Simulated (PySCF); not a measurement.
**The 46-electron isoelectronic series, spin-free X2C**

All values are computed (PySCF 2.14, energy differences of UHF-based or UKS calculations, no spin-orbit coupling). Each ion has its own even-tempered basis scaled to its charge (18s14p9d4f3g for the first); frozen: [Ar] 3d10. Ionisation energies in eV.

```tsv
ion	configuration	UHF	MP2 (outer shells)	NIST (with spin-orbit, Breit and QED)
U⁴⁶⁺	[Kr] 4d10 (1S)	2601.1	2601.6	2578 ± 4 (t)
Pu⁴⁸⁺	[Kr] 4d10 (1S)	2799.6	n/a	2774 ± 4 (t)
Cm⁵⁰⁺	[Kr] 4d10 (1S)	3005.3	3005.8	2976 ± 4 (t)
Bk⁵¹⁺	[Kr] 4d10 (1S)	3110.9	3111.4	3080 ± 4 (t)
Cf⁵²⁺	[Kr] 4d10 (1S)	3218.2	3218.7	3186 ± 4 (t)
Es⁵³⁺	[Kr] 4d10 (1S)	3327.4	3327.9	3294 ± 5 (t)
Fm⁵⁴⁺	[Kr] 4d10 (1S)	3438.4	3438.9	3403 ± 5 (t)
No⁵⁶⁺	[Kr] 4d10 (1S)	3666.0	3666.5	3627 ± 5 (t)
Lr⁵⁷⁺	[Kr] 4d10 (1S)	3782.2	3782.7	3741 ± 6 (t)
Rf⁵⁸⁺	[Kr] 4d10 (1S)	3901.0	3901.5	3857 ± 6 (t)
```

Each ion has its own basis, so a series isn't perfectly smooth.

NIST values marked (s) are semi-empirical, (t) theoretical. Open shells are high-spin determinants of the terms that Hund's rules give.

Spin-orbit coupling of the open shells is absent from the calculated values and included in NIST's; it grows fast with Z.
